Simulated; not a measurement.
Input (BHLYP/def2-TZVPD):

Input:
```yaml
crystal:
  periodic: [false, false, false]
  atoms:
    - {symbol: Zn, position_ang: [-0.00000000, -0.00000000, -1.53611285]}
    - {symbol: I, position_ang: [0.00000000, 0.00000000, 0.86949784]}
basis:
  gaussian:
    orbitals: def2-TZVPD
hamiltonian:
  xc: {name: BHLYP}
total_charge: 1
magnetization: {spin_polarized: true, initial_magnetization: 2}
```

Output:

```
Functional definition: BHLYP
integrals: 0.06 GiB planned
950 factors; integrals over basis functions are off by at most 5.9e-4 eV
mean field: 0.72 GiB planned
mean field evaluation 1: about -56508.3472 eV, gradient 1.5e1 eV
mean field evaluation 2: about -56508.8238 eV, gradient 1.6e1 eV
mean field evaluation 4: about -56509.3532 eV, gradient 6.9e-1 eV
mean field evaluation 8: about -56509.4588 eV, gradient 2.0e-1 eV
mean field evaluation 16: about -56509.4591 eV, gradient 1.1e-4 eV
mean field -56509.45909978 eV, -2076.6843184298 hartree, gradient 2.1e-5 eV, S^2 2.005533; 0 other end points of the search recorded, 0 dependent functions left out
reference -56509.45922849 eV, -2076.6843231597 hartree; 28, 26 occupied and 82, 84 virtual orbitals, 950 factors
Total energy: -56509.45922849 eV, -2076.6843231597 hartree
```

This state (charge 1, triplet) is run at the relaxed geometry of the species with charge 1 and multiplicity 1, and is a spin state other than that species' own.
